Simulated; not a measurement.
Relaxing a trial structure of CH7BeGaS

The starting geometry of this gas-phase singlet was optimised with GFN2-xTB.

```yaml
atoms:
  - { symbol: C, position_ang: [-2.4915, 2.5101, -0.1564] }
  - { symbol: Be, position_ang: [-1.4204, 1.5363, 0.8431] }
  - { symbol: Ga, position_ang: [0.8950, 0.5480, 1.4545] }
  - { symbol: S, position_ang: [0.0040, 2.4826, 2.1629] }
  - { symbol: H, position_ang: [-2.1028, 3.4327, -0.5854] }
  - { symbol: H, position_ang: [-2.9037, 1.9617, -1.0008] }
  - { symbol: H, position_ang: [-3.3744, 2.8337, 0.3978] }
  - { symbol: H, position_ang: [-0.4213, 1.8909, 3.2779] }
  - { symbol: H, position_ang: [1.5135, 0.4632, 0.0436] }
  - { symbol: H, position_ang: [-1.3029, 0.1771, 0.9749] }
  - { symbol: H, position_ang: [1.2561, -0.4677, 2.5643] }
```

Predict what it relaxes into with PBE-D3(BJ)/def2-SVP.

A new bond forms, giving a structure with H10 bridging Ga3 and Be2, given below by its coordinates. Contacts that close: Ga3–H10 (2.28 → 1.73 Å).

The energy falls by 0.72 eV over 25 steps:

| step | E − E(last) (eV) |
| --- | --- |
| 1 | 0.724 |
| 4 | 0.077 |
| 6 | 0.040 |
| 9 | 0.013 |
| 12 | 0.002 |
| 14 | 0.000 |
| 17 | 0.000 |
| 20 | 0.000 |
| 22 | 0.000 |
| 25 | 0.000 |

Final geometry (Å):

```json
{"atom": "C", "x (Å)": "-2.5986", "y (Å)": "2.4080", "z (Å)": "0.0208"}
{"atom": "Be", "x (Å)": "-1.1454", "y (Å)": "1.8266", "z (Å)": "0.6678"}
{"atom": "Ga", "x (Å)": "0.7727", "y (Å)": "0.3487", "z (Å)": "1.3373"}
{"atom": "S", "x (Å)": "0.1914", "y (Å)": "2.5577", "z (Å)": "2.1511"}
{"atom": "H", "x (Å)": "-2.3718", "y (Å)": "3.1124", "z (Å)": "-0.8144"}
{"atom": "H", "x (Å)": "-3.2559", "y (Å)": "1.6228", "z (Å)": "-0.4095"}
{"atom": "H", "x (Å)": "-3.2021", "y (Å)": "2.9938", "z (Å)": "0.7483"}
{"atom": "H", "x (Å)": "-0.6398", "y (Å)": "2.1852", "z (Å)": "3.1668"}
{"atom": "H", "x (Å)": "2.0961", "y (Å)": "0.5180", "z (Å)": "0.5203"}
{"atom": "H", "x (Å)": "-0.5304", "y (Å)": "0.5331", "z (Å)": "0.2101"}
{"atom": "H", "x (Å)": "0.3356", "y (Å)": "-0.7375", "z (Å)": "2.3778"}
```

Frequencies at the end are all real (lowest 41 cm⁻¹). Run with an electronic-structure code, 29 s on 2 threads of Intel(R) Xeon(R) 6975P-C (Granite Rapids) (shared host).
